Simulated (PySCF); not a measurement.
**Löwdin shares of the frontier orbitals**

Compound: C₆H₉NS.
Cartesian coordinates in Å at the GFN2-xTB level; atoms count from 1:
```xyz
17
C6H9NS angstrom
N      2.8355    0.4679    0.4263
C      1.5880    0.4037    0.5004
C      0.6073    0.0678   -0.5904
C     -0.1141   -1.2545   -0.2663
C     -1.2621   -0.8513    0.6599
C     -1.5730    0.5687    0.3081
S     -2.8421    1.4111    0.8536
C     -0.5314    1.0961   -0.6257
H      3.2271    0.2747   -0.4961
H      1.1527    0.6078    1.4750
H      1.1372    0.0081   -1.5461
H     -0.5094   -1.6845   -1.1879
H      0.5561   -1.9815    0.1912
H     -2.1423   -1.4870    0.5582
H     -0.9605   -0.8960    1.7103
H     -0.2149    2.1033   -0.3503
H     -0.9612    1.1575   -1.6301
```

Theory: TDDFT PBE0/def2-SVPD, vertical, gas phase, core orbitals frozen in the response in PySCF 2.14.0, density-fitted response routines.

Frontier orbitals with the atoms that hold most of them (Löwdin shares over 4%, at most four atoms; ? is withheld):

```
orbital  ε (eV)                           atoms
 HOMO-3   -9.24    N1 41%, C2 25%, C3 9%, C4 8%
 HOMO-2   -8.22    S7 49%, C6 26%, C5 6%, C8 5%
 HOMO-1   -7.53                               ?
   HOMO   -6.46    S7 75%, C6 13%, C8 4%, C5 4%
   LUMO       ?                               ?
 LUMO+1   -0.34   C2 36%, N1 36%, H10 6%, C4 4%
 LUMO+2    0.37  S7 16%, C4 10%, H17 9%, H12 9%
```

Problem. Give the leading atoms of the HOMO-1.

Solution. N1 (bonded to C and H) 56%; C2 (bonded to C, N and H) 15%; C3 (bonded to 3 C and H) 9%; H9 (bonded to N) 8%. By element: nitrogen 56%, carbon 24% or more, hydrogen 8% or more.

Problem. Give the leading atoms of the LUMO.

Solution. C6 (bonded to 2 C and S) 38%; S7 (bonded to C) 38%; C5 (bonded to 2 C and 2 H) 6%; C8 (bonded to 2 C and 2 H) 6%. By element: carbon 50% or more, sulfur 38%.

Problem. What is the LUMO energy, and the HOMO–LUMO gap?

Solution. ε(LUMO) = -2.26 eV; the gap is 4.20 eV (0.1543 hartree).

Problem. The HOMO–LUMO gap is 4.20 eV. Where does the response calculation put the lowest singlet, and from which orbitals?

Solution. S1 is at 2.45 eV (f = 0.0001), 1.75 eV below the gap, made of HOMO→LUMO (100%). 

Problem. Give energy, strength and leading configuration of S1, S2, S3, S4 and S5, and follow the Löwdin shares of the leading atoms from the occupied to the empty orbital.

Solution. 
- S1 (2.45 eV, f 0.0001), HOMO→LUMO (100%): S7 75% → 38%, C6 13% → 38%; low, almost dark, from the terminal sulfur into the C=S bond, the pattern of n→π*
- S2 (4.42 eV, f 0.0055), HOMO-1→LUMO (98%): N1 56% → at most 7%, C2 15% → at most 7%, C6 at most 8% → 38%, S7 at most 8% → 38%
- S3 (5.16 eV, f 0.0016), HOMO-1→LUMO+1 (82%): N1 56% → 36%, C2 15% → 36%
- S4 (5.33 eV, f 0.0057), HOMO→LUMO+1 (77%): S7 75% → at most 5%, C6 13% → at most 5%, C2 at most 5% → 36%, N1 at most 5% → 36%
- S5 (5.50 eV, f 0.247), HOMO-2→LUMO (85%): S7 49% → 38%, C6 26% → 38%

Löwdin shares depend on the basis, the more so with diffuse functions.

On one thread of an Arm Neoverse V1, shared host with 32 logical CPUs at a one-minute load of 12, this took 39 s of wall time and 0.97 GiB of memory at its peak.

One conformer stands for the species.
